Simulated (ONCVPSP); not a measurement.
bismuth: ONCV pseudisation with PBE, scalar-relativistic reference atom.

* Element: bismuth
* Generator: ONCVPSP 4.0.1
* Type: optimised norm-conserving Vanderbilt (ONCV)
* Functional: PBE
* Relativity: scalar-relativistic
* Frozen core: [Xe] 4f14
* Valence charge: 15
* Reference configuration: 5d10 6s2 6p2.5 (charge +0.5)
* Partial waves: 6s: rc 1.45 bohr, ncon 5, nbas 9, qcut 4.6 1/bohr, 2 projectors, debl 3.9 Ha; 6p: rc 1.90 bohr, ncon 3, nbas 5, qcut 3.6 1/bohr, 2 projectors, debl 1.9 Ha; 5d: rc 1.15 bohr, ncon 5, nbas 9, qcut 7.1 1/bohr, 2 projectors, debl 0.8 Ha
* Local potential: polynomial inside 1.10 bohr (lpopt 5, dvloc0 -1 Ha)
* Core correction: none

All-electron outer shells of the reference configuration (PBE, scalar-relativistic, ld1.x):

```
shell  level (eV)  outermost node (bohr)  outermost maximum (bohr)
   4f     -156.48                      –                      0.34
   5p      -99.74                   0.48                      0.86
   5d      -30.95                   0.51                      1.03
   6s      -18.15                   0.98                      1.86
   6p       -7.87                   1.14                      2.41
```

(1) Does the generator finish with these settings?

Results:

(1) No. ONCVPSP 4.0.1 stopped with "test_data: must have ncon+3 <= nbas <= ncon+5, l= 1": the input breaks a rule of the program on the basis size: nbas must lie between ncon + 3 and ncon + 5.

Run time: the ONCVPSP run behind this lasted 0.01 s of wall time on one thread (processor not recorded).
